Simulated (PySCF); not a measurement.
Simulated outer-valence photoelectron spectrum of `CB(C)[NH3+]`. The calculation used EOM-IP-CCSD/aug-cc-pVDZ in PySCF, restricted Hartree–Fock reference, frozen core, non-relativistic, gas phase, PBE0-D3(BJ)/def2-SVP geometry.

Each root has a Gaussian of 0.4 eV full width with its one-hole share as area; cross sections and vibrations are left out, and the highest printed point is 100.

```json
{"ionisation energy (eV)": "16.5", "intensity": "1"}
{"ionisation energy (eV)": "16.6", "intensity": "4"}
{"ionisation energy (eV)": "16.7", "intensity": "13"}
{"ionisation energy (eV)": "16.8", "intensity": "33"}
{"ionisation energy (eV)": "16.9", "intensity": "58"}
{"ionisation energy (eV)": "17.0", "intensity": "72"}
{"ionisation energy (eV)": "17.1", "intensity": "63"}
{"ionisation energy (eV)": "17.2", "intensity": "39"}
{"ionisation energy (eV)": "17.3", "intensity": "19"}
{"ionisation energy (eV)": "17.4", "intensity": "13"}
{"ionisation energy (eV)": "17.5", "intensity": "24"}
{"ionisation energy (eV)": "17.6", "intensity": "47"}
{"ionisation energy (eV)": "17.7", "intensity": "68"}
{"ionisation energy (eV)": "17.8", "intensity": "71"}
{"ionisation energy (eV)": "17.9", "intensity": "55"}
{"ionisation energy (eV)": "18.0", "intensity": "41"}
{"ionisation energy (eV)": "18.1", "intensity": "46"}
{"ionisation energy (eV)": "18.2", "intensity": "68"}
{"ionisation energy (eV)": "18.3", "intensity": "89"}
{"ionisation energy (eV)": "18.4", "intensity": "100"}
{"ionisation energy (eV)": "18.5", "intensity": "100"}
{"ionisation energy (eV)": "18.6", "intensity": "88"}
{"ionisation energy (eV)": "18.7", "intensity": "66"}
{"ionisation energy (eV)": "18.8", "intensity": "46"}
{"ionisation energy (eV)": "18.9", "intensity": "43"}
{"ionisation energy (eV)": "19.0", "intensity": "58"}
{"ionisation energy (eV)": "19.1", "intensity": "72"}
{"ionisation energy (eV)": "19.2", "intensity": "66"}
{"ionisation energy (eV)": "19.3", "intensity": "43"}
{"ionisation energy (eV)": "19.4", "intensity": "21"}
{"ionisation energy (eV)": "19.5", "intensity": "13"}
{"ionisation energy (eV)": "19.6", "intensity": "21"}
{"ionisation energy (eV)": "19.7", "intensity": "42"}
{"ionisation energy (eV)": "19.8", "intensity": "65"}
{"ionisation energy (eV)": "19.9", "intensity": "71"}
{"ionisation energy (eV)": "20.0", "intensity": "55"}
{"ionisation energy (eV)": "20.1", "intensity": "30"}
{"ionisation energy (eV)": "20.2", "intensity": "11"}
{"ionisation energy (eV)": "20.3", "intensity": "3"}
{"ionisation energy (eV)": "20.4", "intensity": "1"}
```

**Question.** Where are the maxima, and how many lines lie under the curve?

**Answer.** 5 maxima, at 17.0, 17.8, 18.4, 19.1 and 19.9 eV, from 6 lines. At this width some lines have no maximum of their own.

**Question.** List the lines with their holes.

**Answer.** 
| E (eV) | leading hole (HF orbital) | area | Koopmans (eV) |
| --- | --- | --- | --- |
| 17.01 | HOMO | 0.96 | 17.99 |
| 17.76 | HOMO-1 | 0.96 | 18.67 |
| 18.30 | HOMO-2 | 0.96 | 19.03 |
| 18.59 | HOMO-3 | 0.96 | 19.40 |
| 19.13 | HOMO-4 | 0.96 | 19.82 |
| 19.88 | HOMO-5 | 0.95 | 20.87 |

The widest gap, 0.75 eV, lies between 19.13 and 19.88 eV. Only orbitals with −ε under 21 eV, eight at most, were ionised, so the high end of the curve may lack lines.

Timing: the PySCF run behind this (13 atoms in its input) needed 5.3 min of wall time on one thread of Arm Neoverse V2, with a peak memory of 3.1 GiB. The host was shared with other jobs.
